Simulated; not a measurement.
Task: All-electron atom: the fermium ion Fm3+ in [Rn] 5f10 7p1 (not the ground configuration). Method: Dirac Kohn-Sham, BLYP, spin-unpolarised, spherical densities, point nucleus; open shells are shared between the two j in proportion to 2j + 1; computed with a radial shooting solver on a logarithmic mesh with Libxc functionals.

Spin-orbit splittings of the eigenvalues, e(l+1/2) - e(l-1/2), with zeta = 2 splitting/(2l+1) and mean radii in bohr:

| shell | occ. | splitting (eV) | zeta (eV) | <r> j=l-1/2 | <r> j=l+1/2 |
|---|---|---|---|---|---|
| 2p | 6 | 5858 | 3905 | 0.03948 | 0.05089 |
| 3p | 6 | 1379 | 919.5 | 0.1208 | 0.1412 |
| 3d | 10 | 264.4 | 105.8 | 0.1211 | 0.1270 |
| 4p | 6 | 374.5 | 249.7 | 0.2759 | 0.3148 |
| 4d | 10 | 66.32 | 26.53 | 0.3084 | 0.3195 |
| 4f | 14 | 18.42 | 5.264 | 0.3022 | 0.3075 |
| 5p | 6 | 97.34 | 64.89 | 0.5835 | 0.6646 |
| 5d | 10 | 14.45 | 5.778 | 0.7250 | 0.7523 |
| 5f | 10 | ? | ? | 1.017 | 1.044 |
| 6p | 6 | 16.66 | 11.11 | 1.348 | 1.581 |
| 7p | 1 | 2.836 | 1.890 | 3.237 | 3.660 |

Estimate the 5f splitting.

Result: 2.196 eV (zeta = 0.6274 eV).

Time and hardware: the run behind this took 0.32 s of wall time on one thread (processor not recorded).
